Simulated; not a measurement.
`FCC=[Se]` + HCl → `ClCC=[Se]` + H–F at 298.15 K and 1 bar (substitution at a C–F bond).

Program: an electronic-structure code. Geometries: PBE0-D4/def2-TZVP. ΔE: electronic, gas phase. CCSD(T)/CBS is the MP2 limit (def2-TZVPP, def2-QZVPP) plus CCSD(T) − MP2 in def2-TZVPP, frozen cores. This one scheme is used for every species. For Se outer-core shells are correlated without core-valence functions, which leaves a few kJ/mol of doubt a bond. Scalar relativity is left out up to krypton. Each species was taken in one conformer, which may not be the lowest.

```json
{"species": "`FCC=[Se]`", "CCSD(T)/CBS energy (Eh)": "-2578.36004", "H − E (kJ/mol)": "135.3", "S (J/(mol·K))": "302.1"}
{"species": "HCl", "CCSD(T)/CBS energy (Eh)": "-460.38127", "H − E (kJ/mol)": "26.6", "S (J/(mol·K))": "186.8"}
{"species": "`ClCC=[Se]`", "CCSD(T)/CBS energy (Eh)": "-2938.35806", "H − E (kJ/mol)": "132.9", "S (J/(mol·K))": "318.2"}
{"species": "H–F", "CCSD(T)/CBS energy (Eh)": "-100.39570", "H − E (kJ/mol)": "33.5", "S (J/(mol·K))": "173.6"}
```

H − E and S are ideal-gas, rigid-rotor, harmonic terms from PBE0-D4/def2-TZVP, for one conformer and one mirror image of each species. 1 Eh = 2625.50 kJ/mol, R = 8.31446 J/(mol·K).

By hand: ΔE, ΔH, ΔS and ΔG.

ΔE = (-2938.35806) + (-100.39570) − (-2578.36004) − (-460.38127) = -0.01245 Eh = -32.7 kJ/mol. Δ(H − E) = 132.9 + 33.5 − 135.3 − 26.6 = 4.5, so ΔH = -28.2 kJ/mol. ΔS = 318.2 + 173.6 − 302.1 − 186.8 = 2.9 J/(mol·K). ΔG = -28.2 − 298.15 × (2.9)/1000 = -29.1 kJ/mol.

By hand: the equilibrium constant, and the temperature at which ΔG would vanish if ΔH and ΔS stayed fixed.

log₁₀ K = −ΔG/(RT ln 10) = 5.1. ΔH and −TΔS have one sign here, so there is no such temperature.

The number of gas molecules stays the same, so ΔS is small and ΔH decides. A doubt of 5 kJ/mol in ΔE shifts log₁₀ K by 0.9 here. Other conformers and mirror images would add mixing entropy, several J/(mol·K) or more a flexible species. These are equilibria of isolated gas molecules and say nothing of rates. Largest T1 diagnostic: 0.014 (customary marks: 0.02 for closed shells, 0.045 for open ones).

ΔS is within the doubt of such terms, so its sign, and with it that verdict, could turn.

Wall-clock times of runs on species here (2 to 7 atoms): CCSD(T)/def2-QZVPP single point (2 runs), 0.75 to 0.95 s each; PBE0-D4/def2-TZVPP single point (4 runs), 0.15 to 4.2 s each; PBE0-D4/def2-TZVP relaxation (4 runs), 0.65 to 42 s each; MP2/def2-QZVPP single point (2 runs), 22 to 32 s each; CCSD(T)/def2-TZVPP single point (4 runs), 0.25 s to 2.1 min each; PBE0-D4/def2-TZVP vibrational analysis (4 runs), 1.2 s to 2.5 min each. They ran on 2 threads of Arm Neoverse V1 (where recorded). Some hosts were shared with other jobs. The program was a development build.
